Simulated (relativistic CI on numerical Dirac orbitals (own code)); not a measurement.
**Electric-dipole lines of Cf LXIV**

Computed by Dirac-Coulomb-Breit CI, orbitals from a KLI potential per configuration, model QED (radiative potential, 1s self-energy scaled to tabulated hydrogen-like ionisation energies), unscaled Slater integrals (own radial code, finite nucleus).

Configurations in the expansion (outside the closed core [Ar] 3d10): 4s²4p⁵, 4s²4p⁴4d, 4s4p⁶, 4s²4p⁴4f, 4s4p⁵4d, 4s4p⁵4f, 4s²4p³4d4f, 4s4p⁴4d², 4p⁶4d, 4p⁶4f, 4s4p⁴4f², 4s²4p⁴5s, 4p⁵4d4f, 4s²4p³4f5s, 4s²4p⁴5p, 4s4p⁴4d5s, 4p⁶5s, 4s²4p⁴5d, 4s4p⁵5s, 4s²4p⁴5f, 4s²4p⁴5g, 4s4p⁵5p, 4p⁵4f5s, 4s4p⁵5d, 4s²4p⁴6s, 4s4p⁵5f, 4s²4p⁴6p, 4s²4p³4d², 4s²4p²4d³, 4s²4p²4d²4f, 4s4p³4d³, 4s4p³4d²4f, 4s²4p²4d²5s, 4p⁵4d², 4p⁴4d³, 4p⁴4d²4f, 4p⁴4d²5s, 4p⁵4d5s, 4p⁴4d4f5s, 4p⁴4d5s², 4s²4p³5s², 4s²4p²4d5s², 4s²4p²4f5s², 4s4p³4d5s², 4s4p³4f5s². Double excitations out of closed p, d and f shells are left out; levels of such configurations are missing from the list, as are those of other unlisted configurations, and high levels can miss mixing partners. These lack a partner that the ground configuration has and come out too high: 4s²4p⁴5p, 4s²4p⁴5d, 4s4p⁵5s, 4s²4p⁴5f, 4s²4p⁴5g.

| λ vac (nm) | Lower | Upper | A (s⁻¹) | log gf | S velocity/length |
| --- | --- | --- | --- | --- | --- |
| 1.7103 | 4s²4p⁴4d ²D5/2 [12] | 4s²4p³4d² ²F°7/2 [255] | 6.74e+12 | 0.37 | 1.02 |
| 1.7379 | 4s²4p⁴4d ⁴D3/2 [2] | 4s²4p³4d² ⁴P°1/2 [140] | 1.80e+13 | 0.21 | 1.00 |
| 1.7406 | 4s²4p⁴4d ⁴D5/2 [3] | 4s²4p³4d² ⁴D°3/2 [145] | 1.44e+13 | 0.42 | 1.00 |
| 1.7414 | 4s²4p⁴4d ²D3/2 [6] | 4s²4p³4d² ²D°3/2 [158] | 2.03e+13 | 0.57 | 1.00 |
| 1.7434 | 4s²4p⁴4d ²F7/2 [5] | 4s²4p³4d² ²D°5/2 [146] | 1.52e+13 | 0.62 | 0.99 |
| 1.7475 | 4s²4p⁴4d ²F7/2 [5] | 4s²4p³4d² ²F°7/2 [142] | 1.56e+13 | 0.76 | 1.00 |
| 1.7476 | 4s²4p⁴4d ⁴F9/2 [8] | 4s²4p³4d² ⁴D°7/2 [220] | 1.60e+13 | 0.77 | 0.98 |
| 1.7500 | 4s²4p⁴4d ²D5/2 [12] | 4s²4p³4d² ²P°3/2 [240] | 1.39e+13 | 0.41 | 0.98 |
| 1.7536 | 4s²4p⁴4d ²F7/2 [7] | 4s²4p³4d² ⁴P°5/2 [216] | 1.57e+13 | 0.64 | 0.99 |
| 1.7537 | 4s²4p⁴4d ⁴D5/2 [3] | 4s²4p³4d² ²D°5/2 [137] | 7.40e+12 | 0.31 | 0.99 |
| 1.7551 | 4s²4p⁴4d ²D5/2 [10] | 4s²4p³4d² ²P°3/2 [233] | 1.22e+13 | 0.35 | 0.99 |
| 1.7584 | 4s²4p⁴4d ⁴F9/2 [8] | 4s²4p³4d² ²G°9/2 [215] | 7.54e+12 | 0.54 | 1.01 |
| 1.7625 | 4s²4p⁴4d ²D5/2 [10] | 4s²4p³4d² ²F°5/2 [231] | 1.44e+13 | 0.61 | 1.00 |
| 1.7632 | 4s²4p⁴4d ²D5/2 [10] | 4s²4p³4d² ²F°7/2 [230] | 1.22e+13 | 0.66 | 1.02 |
| 1.7634 | 4s²4p⁴4d ²P1/2 [9] | 4s²4p³4d² ²D°3/2 [221] | 1.28e+13 | 0.38 | 1.01 |
| 1.7642 | 4s²4p⁵ ²P°3/2 [1] | 4s²4p⁴4d ²P1/2 [59] | 1.93e+13 | 0.25 | 1.01 |
| 1.7663 | 4s²4p⁴4d ²F7/2 [7] | 4s²4p³4d² ⁴F°7/2 [213] | 1.00e+13 | 0.57 | 1.00 |
| 1.7668 | 4s²4p⁴4d ⁴F9/2 [8] | 4s²4p³4d² ⁴G°11/2 [214] | 1.14e+13 | 0.80 | 1.02 |
| 1.7675 | 4s²4p⁴4d ²F7/2 [7] | 4s²4p³4d² ²G°9/2 [212] | 8.40e+12 | 0.59 | 1.02 |
| 1.7692 | 4s²4p⁵ ²P°3/2 [1] | 4s²4p⁴4d ²P3/2 [58] | 1.18e+13 | 0.35 | 1.01 |
| 1.7699 | 4s²4p⁴4d ²D5/2 [12] | 4s²4p³4d² ²F°5/2 [236] | 7.43e+12 | 0.32 | 1.00 |
| 1.7729 | 4s²4p⁵ ²P°3/2 [1] | 4s²4p⁴4d ²D5/2 [57] | 1.21e+13 | 0.53 | 1.01 |
| 1.7770 | 4s²4p⁴4d ⁴F9/2 [8] | 4s²4p³4d² ²H°9/2 [211] | 3.83e+12 | 0.26 | 1.00 |
| 1.7886 | 4s²4p³4d² ²G°7/2 [17] | 4s²4p²4d³ ²G7/2 [322] | 1.00e+13 | 0.59 | 0.98 |
| 1.8114 | 4s²4p⁴4d ²D5/2 [12] | 4s²4p³4d² ²F°7/2 [225] | 5.80e+12 | 0.36 | 1.00 |
| 1.8241 | 4s²4p⁴4d ²F7/2 [5] | 4s²4p³4d² ²H°9/2 [120] | 2.89e+12 | 0.16 | 1.02 |
| 1.8340 | 4s²4p⁴4d ⁴D5/2 [3] | 4s²4p³4d² ⁴H°7/2 [119] | 3.57e+12 | 0.16 | 1.02 |
| 1.9766 | 4s²4p⁴4d ²F7/2 [5] | 4s4p⁵4d ²F°5/2 [94] | 4.13e+12 | 0.16 | 0.96 |
| 1.9838 | 4s²4p³4d² ²G°7/2 [17] | 4s4p⁴4d² ²G7/2 [281] | 6.86e+12 | 0.51 | 0.97 |
| 2.0304 | 4s²4p⁴4d ⁴D5/2 [3] | 4s4p⁵4d ⁴D°5/2 [83] | 3.26e+12 | 0.08 | 0.98 |
| 2.0380 | 4s²4p⁴4d ²F7/2 [5] | 4s4p⁵4d ⁴F°7/2 [82] | 3.00e+12 | 0.17 | 0.98 |
| 2.0662 | 4s²4p⁴4d ⁴F9/2 [8] | 4s4p⁵4d ⁴F°9/2 [121] | 2.72e+12 | 0.24 | 0.98 |
| 3.1863 | 4s²4p⁴4d ²F7/2 [5] | 4s²4p⁴4f ⁴G°9/2 [39] | 3.18e+12 | 0.68 | 1.01 |
| 3.2075 | 4s²4p³4d² ²G°7/2 [17] | 4s²4p³4d4f ²G9/2 [97] | 2.18e+12 | 0.53 | 0.91 |
| 3.2497 | 4s²4p³4d² ⁴F°5/2 [15] | 4s²4p³4d4f ⁴G7/2 [95] | 2.02e+12 | 0.41 | 0.91 |
| 3.2504 | 4s²4p⁴4d ⁴D5/2 [3] | 4s²4p⁴4f ⁴F°7/2 [38] | 1.82e+12 | 0.36 | 1.01 |
| 3.2533 | 4s²4p⁴4d ²D3/2 [6] | 4s²4p⁴4f ²F°5/2 [41] | 1.56e+12 | 0.17 | 1.01 |
| 3.2841 | 4s²4p⁴4d ⁴D3/2 [2] | 4s²4p⁴4f ²F°5/2 [35] | 1.04e+12 | 0.01 | 1.01 |
| 3.4520 | 4s²4p⁵ ²P°3/2 [1] | 4s²4p⁴4d ²D5/2 [12] | 2.38e+12 | 0.41 | 1.03 |
| 3.4634 | 4s²4p⁴4d ²F7/2 [7] | 4s²4p³4d² ⁴F°9/2 [54] | 1.01e+12 | 0.26 | 1.00 |
| 3.4776 | 4s²4p⁴4d ⁴F9/2 [8] | 4s²4p³4d² ⁴F°9/2 [54] | 1.08e+12 | 0.29 | 0.99 |
| 3.4867 | 4s²4p⁴4f ⁴G°9/2 [39] | 4s²4p³4d4f ²H11/2 [174] | 2.47e+12 | 0.73 | 0.91 |
| 3.5013 | 4s²4p⁵ ²P°3/2 [1] | 4s²4p⁴4d ²P3/2 [11] | 1.65e+12 | 0.08 | 1.01 |
| 3.5440 | 4s²4p⁴4d ²D5/2 [12] | 4s²4p³4d² ²F°7/2 [61] | 3.01e+12 | 0.66 | 1.00 |
| 3.5718 | 4s²4p⁴4d ⁴F9/2 [8] | 4s²4p³4d² ⁴G°11/2 [49] | 1.24e+12 | 0.45 | 1.01 |

Terms are leading LS components. Brackets give the number of a level in order of energy, since labels repeat. The list gives strong lines, with weight on those to low levels, among the lowest 400 of 9441 levels, so that lines to higher ones, which can be the strongest, are missing. Levels whose partners in the same complex of configurations lie outside the list can be far off, and so can their lines. Rates are taken at the computed energies, electric ones in the length gauge. A velocity-to-length ratio far from 1 marks an uncertain rate.

At this charge energies of transitions that change n are usually good to better than 1 %, and those within a shell (Δn = 0) to a few per cent.

LS names give the leading component of a level, which can be under half, so a name can repeat, a term be missing and a line seem to break the LS rules.

The run behind this took 15 s of wall time on one thread of Intel Xeon 6975P-C (Granite Rapids). The host was shared with other jobs.
